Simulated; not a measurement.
Cost and result for the atomization energy of C$_{3}$H$_{8}$OSi, SMILES `C[Si]1(C)CO1` (13 atoms, 13 bonds).

Z-matrix (Å, degrees):
```
C
Si 1 1.855
H 1 1.091 2 110.5
H 1 1.093 2 111.1 3 -120.6
H 1 1.094 2 110.6 3 120.0
C 2 1.855 1 113.8 3 179.9
C 2 1.806 1 121.7 3 18.4
O 2 1.662 1 116.7 3 -39.7
H 6 1.091 2 110.5 1 -180.0
H 6 1.093 2 111.1 1 -59.4
H 6 1.094 2 110.6 1 60.1
H 7 1.089 2 122.5 1 161.3
H 7 1.089 2 122.5 1 -1.2
```

Total charge 0; spin multiplicity 1. The geometry is a stationary point of PBE0-D4/def2-TZVP. Program: an electronic-structure code. All runs use 4 threads of an Arm Neoverse N1 on a shared host. Times are those of one run each, without the atoms' runs, and a repeat can differ threefold. Electronic energies, without spin–orbit coupling; frozen cores. CCSD(T)/CBS adds CCSD(T) − MP2 in def2-TZVPP to the MP2 limit, and its time is that of the two runs behind it. T1 = 0.012. HSE06 is the plane-wave form, built on full-range PBE exchange.

CCSD(T)/CBS is a level of theory with its own doubt, some kJ/mol a heavy atom from the limit and from the frozen cores, so smaller differences don't rank the functionals.

| level | functions | atomization (kcal/mol) | difference from CCSD(T)/CBS | per bond |
| --- | --- | --- | --- | --- |
| HSE06-D4/def2-TZVPP | 278 | 1203.8 | 3.6 | 0.3 |
| B97M-V/def2-TZVPP | 278 | 1204.5 | 4.3 | 0.3 |
| CAM-B3LYP-D4/def2-TZVPP | 278 | 1204.2 | 4.0 | 0.3 |
| PBE-D4/def2-TZVPP (with forces) | 278 | 1221.0 | 20.8 | 1.6 |
| BHLYP-D4/def2-TZVPP | 278 | 1167.4 | -32.8 | -2.5 |
| CCSD(T)/def2-SVP | 114 | 1130.8 | -69.4 | -5.3 |
| PBE-QIDH/def2-TZVPP | 278 | 1194.7 | -5.5 | -0.4 |
| CCSD(T)/def2-TZVPP | 278 | 1170.8 | -29.4 | -2.3 |
| ωB97M-V/def2-TZVPP (with forces) | 278 | 1204.2 | 4.0 | 0.3 |
| LDA (SPW92)/def2-TZVPP | 278 | 1364.6 | 164.4 | 12.6 |
| BLYP-D4/def2-TZVPP | 278 | 1194.7 | -5.5 | -0.4 |
| CCSD(T)/CBS(def2) | – | 1200.2 | 0.0 | 0.0 |
| MP2/def2-QZVPP | 538 | 1204.9 | 4.7 | 0.4 |

(1) Order the runs by time, with rough figures. (Best estimate.)

Answers

(1) The program gave: LDA (SPW92)/def2-TZVPP 2.2 s; BLYP-D4/def2-TZVPP 3.6 s; PBE-D4/def2-TZVPP (with forces) 4.5 s; HSE06-D4/def2-TZVPP 6 s; BHLYP-D4/def2-TZVPP 6 s; CAM-B3LYP-D4/def2-TZVPP 6.5 s; PBE-QIDH/def2-TZVPP 11 s; CCSD(T)/def2-SVP 11 s; B97M-V/def2-TZVPP 16 s; ωB97M-V/def2-TZVPP (with forces) 21 s; MP2/def2-QZVPP 46 s; CCSD(T)/def2-TZVPP 5.8 min; CCSD(T)/CBS(def2) 6.6 min.

From BLYP to BHLYP (50 % exact exchange), in def2-TZVPP and without D4, the atomization energy moves by −21.4 kcal/mol: exact exchange takes away binding that semilocal exchange gives to molecules. In def2-TZVPP, CCSD(T) changes the Hartree–Fock value by +286.3 kcal/mol (the triples alone add +16.4 kcal/mol) and MP2 changes it by +302.9 kcal/mol; breaking electron pairs costs correlation energy, which Hartree–Fock lacks. At CCSD(T), def2-SVP lies −69.4 kcal/mol from the extrapolated value and def2-TZVPP −29.4 kcal/mol: correlation converges slowly with the basis, and small sets miss more of it in the bonded molecule than in its fragments.
